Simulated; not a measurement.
Problem. The mean radii <r> (bohr) of the occupied orbitals of an atom or ion are listed with their occupations. Calculated with a radial shooting solver on a logarithmic mesh with Libxc functionals: non-relativistic Kohn-Sham, TPSS, spin-polarised, spherical densities, point nucleus; meta-GGA in the generalised Kohn-Sham scheme.

orbital  occ.      <r>
1s down     1  0.01542
1s up       1  0.01542
2s up       1  0.06438
2s down     1  0.06437
2p up       3  0.05426
2p down     3  0.05425
3s up       1   0.1583
3s down     1   0.1581
3p up       3   0.1498
3p down     3   0.1497
3d up       5   0.1295
3d down     5   0.1294
4s up       1   0.3168
4s down     1   0.3172
4p up       3   0.3128
4p down     3   0.3133
4d up       5   0.3013
4d down     5   0.3019
4f up       4   0.2740

Name the element and its charge. Open shells, if any, are filled with parallel spins first.

Solution. Z = 98, californium, charge +48: Cf48+ in [Kr] 4d10 4f4. The 1s radius gives Z: for a bare nucleus <r> = 1.5/Z, 0.01531 bohr for Z = 98, and screening makes it slightly larger (0.01542 here). The occupations add up to 50, and the charge is Z minus that.

Timing: the run behind this took 0.13 s on one thread (processor not recorded).
